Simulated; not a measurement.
Results of a calculation; reference values are marked as such.
Question: Species: the seaborgium ion Sg24+. Configuration: [Hg] 6p2 (not the ground configuration). Level of theory: scalar-relativistic Kohn-Sham, BLYP, spin-polarised, spherical densities, finite nucleus; open shells are filled with parallel spins first (spin-orbit coupling, left out, can overturn this in heavy ions); Fermi nuclear charge, rms radius 5.97 fm (estimated from 0.836 A^(1/3) + 0.57 fm) (a radial shooting solver on a logarithmic mesh with Libxc functionals). Some entries of the table are withheld. Estimate them.

| orbital | occ. | eigenvalue (hartree) | <r> (bohr) |
|---|---|---|---|
| 1s up | 1 | -6112.910 | 0.01087 |
| 1s down | 1 | -6112.899 | 0.01087 |
| 2s up | 1 | -1230.384 | 0.04559 |
| 2s down | 1 | -1230.378 | 0.04559 |
| 2p up | 3 | -964.2337 | 0.04466 |
| 2p down | 3 | -964.2251 | 0.04466 |
| 3s up | 1 | -341.6440 | 0.1183 |
| 3s down | 1 | -341.6369 | 0.1183 |
| 3p up | 3 | -269.9550 | 0.1262 |
| 3p down | 3 | -269.9476 | 0.1262 |
| 3d up | 5 | -221.1599 | 0.1159 |
| 3d down | 5 | -221.1528 | 0.1159 |
| 4s up | 1 | -110.6958 | 0.2524 |
| 4s down | 1 | -110.6854 | 0.2524 |
| 4p up | 3 | -87.33637 | 0.2786 |
| 4p down | 3 | -87.32563 | 0.2786 |
| 4d up | 5 | -68.70364 | 0.2870 |
| 4d down | 5 | -68.69220 | 0.2870 |
| 4f up | 7 | -50.73198 | 0.2734 |
| 4f down | 7 | -50.72084 | 0.2734 |
| 5s up | 1 | -43.16174 | 0.4945 |
| 5s down | 1 | -43.13830 | 0.4945 |
| 5p up | 3 | -35.13747 | 0.5559 |
| 5p down | 3 | -35.11265 | 0.5556 |
| 5d up | 5 | -28.09245 | 0.6101 |
| 5d down | 5 | -28.05962 | 0.6091 |
| 6s up | 1 | -21.65694 | 0.8887 |
| 6s down | 1 | -21.53701 | 0.8867 |
| 5f up | 0 | -21.29195 | 0.6713 |
| 5f down | 0 | -21.24304 | 0.6689 |
| 6p up | 2 | -18.53957 | 0.9938 |
| 6p down | 0 | -18.40359 | 0.9942 |
| 6d up | 0 | -15.57928 | (1) |
| 6d down | 0 | -15.45413 | (2) |
| 7s up | 0 | -13.16085 | 1.417 |
| 7s down | 0 | -13.13018 | 1.427 |

Answer: 
(1) 6d up <r> (bohr): 1.102
(2) 6d down <r> (bohr): 1.107

Timing: the run behind this took 0.51 s of wall time on one thread of Intel Xeon Platinum 8259CL. The host was shared, so the time is rough.
